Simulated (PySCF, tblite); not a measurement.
C₃H₈GeO₂.
SMILES: `CC(=O)C[O][GeH3]`

Jobs on this species (14 atoms, 74 electrons) with PySCF (density fitting). Hardware of each: one thread of an Arm Neoverse V1, on a shared host. The host was shared with other jobs, so the times are rough.

Question: Rank these jobs by wall time, shortest first.
A. wB97X-D/def2-SVPD; 8 singlets by full TDDFT, 3 Tamm–Dancoff triplets, polarisability; 208 basis functions
C. PBE0/pcSseg-1; shieldings, charges and field gradients; 166 basis functions

Answer: C (23 s), A (48 s).

All jobs:

| level and settings | work | basis functions | SCF cycles | wall time |
| --- | --- | --- | --- | --- |
| PBE0/pcSseg-1 | shieldings, charges and field gradients | 166 | 12 | 23 s |
| wB97X-D/def2-SVPD | 8 singlets by full TDDFT, 3 Tamm–Dancoff triplets, polarisability | 208 | 13 | 48 s |
